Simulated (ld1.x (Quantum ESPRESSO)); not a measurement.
**Po (Z = 84), TM: configuration errors across variants**

```
Element                 : Po (Z = 84)
Generator               : ld1.x (Quantum ESPRESSO) 7.5
Type                    : norm-conserving Troullier–Martins (Kleinman–Bylander form)
Functional              : revPBE
Relativity              : scalar-relativistic
Frozen core             : [Xe] 4f14
Valence charge          : 16
Reference configuration : 5d10 6s2 6p3 (charge +1)
Partial waves           : 6s (bound): rc 1.40 bohr; 5d (bound): rc 1.45 bohr; 6p (bound): rc 2.10 bohr
Local potential         : the p channel
Core correction         : Bessel-smoothed model core inside 1.05 bohr
```

All-electron excitation energies from the reference (eV): (1) 5d10 6s2 6p4 -9.150; (2) 5d10 6s2 6p2 16.918; (3) 5d10 6s2 6p1 42.317; (4) 5d10 6s0 6p6 14.036; (5) 5d9 6s2 6p5 20.212; (6) 5d10 6s2 6p3.5 -5.492; (7) 5d9 6s2 6p4 30.536.

4 further variants failed, have other tests or another functional or relativity, and are left out.

Errors AE − PS in meV (a dash: test not solved or not reliable):

| change | (1) | (2) | (3) | (4) | (5) | (6) | (7) | bound ghosts |
| --- | --- | --- | --- | --- | --- | --- | --- | --- |
| base | +5.6 | -7.4 | -22 | -92 | -339 | +3.0 | -281 | none |
| wave 6p (bound): rc 2.10 bohr becomes 6p (bound): rc 3.02 bohr | +8.9 | -5.9 | -28 | -35 | -228 | +3.8 | -164 | none |
| core correction Bessel-smoothed model core inside 0.62 bohr | +5.6 | -7.4 | -22 | -95 | -338 | +3.0 | -281 | none |
| wave 5d (bound): rc 1.45 bohr becomes 5d (bound): rc 1.08 bohr | +5.7 | -7.4 | -22 | -93 | -333 | +3.0 | -276 | none |
| local potential all-electron potential smoothed inside 2.10 bohr (lloc = -1) | +7.9 | -3.9 | -7.5 | -77 | -116 | +3.6 | -21 | none |

(1) Give the same row for: wave 6s (bound): rc 1.40 bohr becomes 6s (bound): rc 1.96 bohr.

## Answers

(1) +6.0, -6.9, -19, -42, -363, +3.1, -314; bound ghosts: none.

Timing: 6 timed runs behind this took 1.4 to 1.6 s of wall time each (median 1.5 s), on one thread (processor not recorded).
